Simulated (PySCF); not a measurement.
# From a computed spectrum to the compound

A species of 7 atoms with charge 3 has these harmonic modes (PBE0, small Gaussian bases with core potentials, PySCF 2.14.0):

| cm⁻¹ | km/mol | symmetry |
| --- | --- | --- |
| 162 | 27.9 | e |
| 162 | 27.9 | e |
| 358 | 50.2 | a1 |
| 456 | 6.2 | e |
| 456 | 6.2 | e |
| 934 | 51.8 | e |
| 934 | 51.8 | e |
| 1061 | 62.8 | a1 |
| 1273 | 39.5 | e |
| 1273 | 39.5 | e |
| 1296 | 115.6 | a1 |
| 2184 | 1946.1 | a1 |
| 2921 | 542.4 | a1 |
| 3018 | 177.2 | e |
| 3018 | 177.2 | e |

(1) Which species is it, and in which structure?

Results:

(1) [Tb(MeCN)]3+ (singlet in the valence; each metal's 4f electrons, 8 of them, lie in its core potential, out of spins and levels):
```xyz
7

Tb    0.0000    0.0000   -0.7101
N     0.0000    0.0000    1.4271
C     0.0000    0.0000    2.6162
C    -0.0001    0.0000    4.0148
H    -1.0498    0.0000    4.3966
H     0.5248   -0.9091    4.3966
H     0.5248    0.9091    4.3966
```
Ideal gas at 298.15 K and 1 bar: S = 320.2 J/(mol K), Cp = 74.0 J/(mol K), H − H(0 K) = 15.9 kJ/mol (rigid rotor, harmonic modes, spin degeneracy alone, that of the 4f electrons in the core included). An lcecp potential fixes the number of 4f electrons, so in runs with it no electron can move into or out of that shell.
 This is one of several that fit.

The PySCF run behind this (7 atoms in its input) took 39 s of wall time on 2 threads of AMD EPYC 7R43 (Zen 3). The host was shared with other jobs.
